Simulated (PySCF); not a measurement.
An unknown is described by computed data only.

Elements present: C, H, S and Si. Monoisotopic mass: 120.0429 u.

| Item | Value |
| --- | --- |
| Triplet | lowest triplet excitation (Tamm–Dancoff): 5.07 eV [TDA PBE0/def2-SVPD] |
| 13C NMR | chemical shifts (computed TMS as zero) by class: 20.9 (1 C), 20.1 (1 C), 14.8 (1 C), 14.6 (1 C) ppm [GIAO PBE0/pcSseg-1] |
| UV, first state | lowest singlet excitation: 5.43 eV (228 nm, f = 0.003) [TDDFT PBE0/def2-SVPD] |
| Dipole | 1.01 D [PBE0/def2-SVPD] |
| Rotational structure | rotational constants A, B, C: 8.409, 0.777, 0.730 GHz [PBE0-D3(BJ)/def2-SVP] |
| UV, strongest line | among the 10 lowest singlet transitions: S6 at 7.18 eV (173 nm, f = 0.037) [TDDFT PBE0/def2-SVPD] |
| Polarisability | 101.3 au [PBE0/def2-SVPD] |
| NMR, other nuclei | isotropic shieldings of nuclei other than C and H, by class: 364 (1 Si), 717 (1 S) ppm [GIAO PBE0/pcSseg-1] |

The electronic properties come from PySCF, for the isolated species, density fitting. Levels stand in brackets. Isolated species at its PBE0-D3(BJ)/def2-SVP geometry (one conformer only). NMR values are class means; diastereotopic atoms form classes of their own.

Q: Which formula fits the mass and the elements?

A: C4H12SSi (calculated 120.0429). No other formula that holds each of these elements comes within 0.0003 u with a fitting electron parity and a possible valence count.

Q: What is the compound? Reason from the data.

A: Numbering: `[CH3:1][CH2:2][CH2:3][SiH2:4][S:5][CH3:6]`. Its formula, C4H12SSi, gives 0 degrees of unsaturation, so no ring and no π bond. 4 carbons fall into 4 classes; from least to most shielded: chain CH2 carbon [C2] (20.9 ppm), methyl carbon [C1] (20.1 ppm), sp3 carbon bound to silicon [C3] (14.8 ppm), S-methyl carbon [C6] (14.6 ppm). The other shieldings belong to: 364 ppm, SiH2 silicon [Si4]; 717 ppm, sulfur bonded to C and Si [S5]. By its constants the optimised geometry is an asymmetric top. Structure: `CCC[SiH2]SC`. Computed isomers that give other values at the same levels: `CS[Si](C)(C)C` (rotational constant A: 2.687 GHz; this holds for the one conformer computed); `CC(C)CS[SiH3]` (rotational constant A: 4.063 GHz; this holds for the one conformer computed). The assignments are read from this structure; whether some other isomer fits the data as well wasn't checked.

The values belong to the conformer `[CH3:1][CH2:2][CH2:3][SiH2:4][S:5][CH3:6]`: C1–C2–C3–Si4 180°, C2–C3–Si4–S5 180°, C3–Si4–S5–C6 179°.

Wall times with 18 atoms in the input: PBE0/pcSseg-1 NMR shielding, 29 s; TDDFT PBE0/def2-SVPD, 1.7 min; PBE0-D3(BJ)/def2-SVP geometry optimisation (3 runs), 55 s to 4.8 min each. They ran on one thread of AMD EPYC (where recorded). Each time covers all that its run computed. Some hosts were shared with other jobs, which can slow a run.
